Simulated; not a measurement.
Start from `FC1(F)C[SiH2]1` and change one atom or group to get `FC1(Br)C[SiH2]1`.

PBE0-D4/def2-TZVP geometries, multiplicity 1.

Scalar relativity is left out up to krypton.

| property | `FC1(F)C[SiH2]1` |
| --- | --- |
| HOMO energy (PBE/def2-TZVPP) / eV | -6.08 |
| size of the dipole moment (ωB97M-V/def2-TZVPP) / D | 2.53 |
| HOMO energy (ωB97M-V/def2-TZVPP) / eV | -9.58 |
| HOMO–LUMO gap (PBE/def2-TZVPP) / eV | 4.91 |
| LUMO energy (PBE0/def2-TZVPP) / eV | -0.36 |
| size of the dipole moment (B3LYP/def2-TZVPP) / D | 2.50 |

(1) What does the change do to each property? (Estimate.)

Answers

(1) Computed: 
```json
{"property": "HOMO energy (PBE/def2-TZVPP) / eV", "`FC1(Br)C[SiH2]1`": "-6.01", "shift": "0.07"}
{"property": "size of the dipole moment (ωB97M-V/def2-TZVPP) / D", "`FC1(Br)C[SiH2]1`": "2.57", "shift": "0.04"}
{"property": "HOMO energy (ωB97M-V/def2-TZVPP) / eV", "`FC1(Br)C[SiH2]1`": "-9.36", "shift": "0.22"}
{"property": "HOMO–LUMO gap (PBE/def2-TZVPP) / eV", "`FC1(Br)C[SiH2]1`": "4.35", "shift": "-0.56"}
{"property": "LUMO energy (PBE0/def2-TZVPP) / eV", "`FC1(Br)C[SiH2]1`": "-0.77", "shift": "-0.41"}
{"property": "size of the dipole moment (B3LYP/def2-TZVPP) / D", "`FC1(Br)C[SiH2]1`": "2.53", "shift": "0.03"}
```

With PBE0 the HOMO rises by 0.17 eV and the LUMO falls by 0.41 eV, so the gap narrows by about 0.58 eV. PBE moves the HOMO by 0.07 eV and ωB97M-V by 0.22 eV. Dipoles are sizes alone; their direction can turn.

B3LYP here is the variant with VWN-RPA as its local correlation; programs differ in this.

Spin–orbit coupling is left out; it splits and shifts lone-pair levels of the heavy atoms by tenths of an eV.

Positive LUMOs are unbound, so they and the gaps depend on the basis.

Wall-clock times of runs on species here (9 atoms): PBE0-D4/def2-TZVPP single point (2 runs), 3 to 4.2 s each on 2 to 4 threads; wB97M-V/def2-TZVPP single point (2 runs), 11 to 16 s each on 2 to 4 threads; B97M-V/def2-TZVPP single point, 14 s on 2 threads; PBE0-D4/def2-TZVP relaxation (2 runs), 30 to 39 s each on 2 to 4 threads; PBE0-D4/def2-TZVP vibrational analysis, 3.2 min on 2 threads. The processor was Arm Neoverse V2. The hosts were shared with other jobs. The program was a development build.
